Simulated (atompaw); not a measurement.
# An all-electron radial function and its pseudo partner (actinium (Ac))

Columns: radius, all-electron u(r) and pseudo u(r) of the 6s shell (level -40.83 eV) of actinium in the configuration [Xe] 4f14 5d10 6s2 6p6 6d1 7s2 7p0; LDA (PW92), scalar-relativistic, PAW (atompaw) scheme, atompaw 4.2.0.5.

```csv
r (bohr),all-electron,pseudo
0.115,-0.2579,0.1542
0.231,0.3125,0.3065
0.346,0.1493,0.4512
0.462,-0.3424,0.5876
0.577,-0.5311,0.7101
0.692,-0.3919,0.8171
0.808,-0.0802,0.9065
0.923,0.2583,0.9745
1.038,0.5477,1.0204
1.154,0.7594,1.0439
1.269,0.8886,1.0450
1.385,0.9493,1.0251
1.500,0.9560,0.9872
1.615,0.9249,0.9344
1.731,0.8685,0.8694
1.846,0.7980,0.7971
1.962,0.7202,0.7196
2.077,0.6416,0.6415
2.192,0.5654,0.5654
2.308,0.4931,0.4931
2.423,0.4274,0.4274
2.538,0.3682,0.3682
2.654,0.3151,0.3151
2.769,0.2688,0.2688
2.885,0.2281,0.2281
3.000,0.1932,0.1932
```

**Question.** How many radial nodes do the two functions have?

**Answer.** The all-electron 6s function has n − l − 1 = 5 (the table is too coarse to show those close to the nucleus); the pseudo-wave has 0, since the states of the same l below it are removed with the core.

**Question.** At about which radius was the pseudo-wave matched?

**Answer.** 2.20 bohr. The columns agree to 0.0005 from 2.08 bohr on; several derivatives are matched, so the curves merge somewhat inside the radius.

**Question.** Where does each function peak?

**Answer.** Outermost all-electron maximum near 1.50 bohr, pseudo maximum near 1.27 bohr (to the table’s step).

**Question.** Is the pseudo-wave norm-conserving?

**Answer.** No, it belongs to a PAW set: the norm inside the radius is not constrained, and the difference is carried by the augmentation charge.

The atompaw run behind this needed 7.5 s of wall time on one thread (processor not recorded).
